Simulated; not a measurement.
Effect of the nuclear size on the radon ion Rn2+, [Hg] 6p4. Calculated with a radial shooting solver on a logarithmic mesh with Libxc functionals: Dirac Kohn-Sham, relativistic LDA (MacDonald-Vosko exchange, VWN5 correlation), spin-unpolarised, spherical densities, finite nucleus; open shells are shared between the two j in proportion to 2j + 1; Fermi nuclear charge, rms radius 5.6915 fm. The rms radius is varied about that value; shifts are against it.

\begin{tabular}{lrrrrrrrrr}
rms radius (fm) & total energy shift (eV) & density at nucleus (e/bohr^3) & 1s1/2 shift (meV) & 2s1/2 shift (meV) & 5p1/2 shift (meV) & 6s1/2 shift (meV) & 6p1/2 shift (meV) & 6p3/2 shift (meV) & 7s1/2 (empty) shift (meV) \\ \hline
4.8662 & -53.8 & 3.989e+06 & -21100 & -3330 & 0.060 & -7.23 & 0.390 & 0.802 & -1.45 \\
5.3899 & -20.2 & 3.797e+06 & -7890 & -1250 & 0.021 & -2.71 & 0.146 & 0.301 & -0.543 \\
5.6915 & 0 & 3.698e+06 & 0.000 & 0.000 & 0.000 & 0.000 & 0.000 & 0.000 & 0.000 \\
5.959 & 18.3 & 3.617e+06 & 7190 & 1140 & -0.017 & 2.47 & -0.133 & -0.274 & 0.494 \\
6.2834 & 41.2 & 3.525e+06 & 16100 & 2550 & -0.036 & 5.54 & -0.297 & -0.614 & 1.11 \\
\end{tabular}

Slopes of the eigenvalues against <r^2> in GHz/fm^2, as finite differences over the two radii next to the reference (eigenvalue slopes, not the field-shift constants of lines): 1s1/2 564000, 2s1/2 89200, 5p1/2 -1.42, 6s1/2 194, 6p1/2 -10.4, 6p3/2 -21.5, 7s1/2 (empty) 38.8.

Time and hardware: 5 timed runs behind this took 0.26 to 0.28 s of wall time each (median 0.27 s), on one thread (processor not recorded).
